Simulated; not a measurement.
`FC/C=C/Br` + CH₄ → `CC/C=C\Br` + H–F at 700 K and 1 bar (formal exchange of groups at a C–F bond).

Computed with an electronic-structure code on PBE0-D4/def2-TZVP structures; ΔE is electronic, products minus reactants. CCSD(T)/CBS is the MP2 limit (def2-TZVPP, def2-QZVPP) plus CCSD(T) − MP2 in def2-TZVPP, frozen cores. This one scheme is used for every species. Double bonds are as drawn, so ΔE can hold a change between cis and trans. For Br outer-core shells are correlated without core-valence functions, which leaves a few kJ/mol of doubt a bond. Scalar relativity is left out up to krypton. One conformer a species, not always the lowest.

| species | CCSD(T)/CBS energy (Eh) | H − E (kJ/mol) | S (J/(mol·K)) |
| --- | --- | --- | --- |
| `FC/C=C/Br` | -2789.64036 | 230.6 | 423.9 |
| CH₄ | -40.46206 | 145.9 | 224.0 |
| `CC/C=C\Br` | -2729.72518 | 335.7 | 458.0 |
| H–F | -100.39570 | 45.2 | 198.5 |

H − E and S are ideal-gas, rigid-rotor, harmonic terms from PBE0-D4/def2-TZVP, for one conformer and one mirror image of each species. 1 Eh = 2625.50 kJ/mol, R = 8.31446 J/(mol·K).

Q: By hand: ΔE, ΔH, ΔS and ΔG.

A: ΔE = (-2729.72518) + (-100.39570) − (-2789.64036) − (-40.46206) = -0.01846 Eh = -48.5 kJ/mol. Δ(H − E) = 335.7 + 45.2 − 230.6 − 145.9 = 4.4, so ΔH = -44.1 kJ/mol. ΔS = 458.0 + 198.5 − 423.9 − 224.0 = 8.6 J/(mol·K). ΔG = -44.1 − 700 × (8.6)/1000 = -50.1 kJ/mol.

Q: By hand: the equilibrium constant, and the temperature at which ΔG would vanish if ΔH and ΔS stayed fixed.

A: log₁₀ K = −ΔG/(RT ln 10) = 3.7. ΔH and −TΔS have one sign here, so there is no such temperature.

The number of gas molecules stays the same, so ΔS is small and ΔH decides. A doubt of 5 kJ/mol in ΔE shifts log₁₀ K by 0.4 here. Other conformers and mirror images would add mixing entropy, several J/(mol·K) or more a flexible species. Modes under 60 cm⁻¹, often nearly free rotors, make the harmonic entropy too high. These are equilibria of isolated gas molecules and say nothing of rates. Largest T1 diagnostic: 0.010 (customary marks: 0.02 for closed shells, 0.045 for open ones).

ΔS is within the doubt of such terms, so its sign, and with it that verdict, could turn.

Wall-clock times of runs on species here (2 to 12 atoms): PBE0-D4/def2-TZVPP single point (4 runs), 0.15 to 2.9 s each on 2 to 4 threads; CCSD(T)/def2-QZVPP single point (2 runs), 0.75 to 4.8 s each on 2 threads; PBE0-D4/def2-TZVP relaxation (4 runs), 0.76 to 31 s each on 2 to 4 threads; MP2/def2-QZVPP single point (2 runs), 19 to 26 s each on 4 threads; CCSD(T)/def2-TZVPP single point (4 runs), 0.25 s to 2.2 min each on 2 to 4 threads; PBE0-D4/def2-TZVP vibrational analysis (4 runs), 1.2 s to 2.6 min each on 2 to 4 threads. They ran on AMD EPYC 7B13 or Intel Xeon 6975P-C (where recorded). Some hosts were shared with other jobs. The program was a development build.
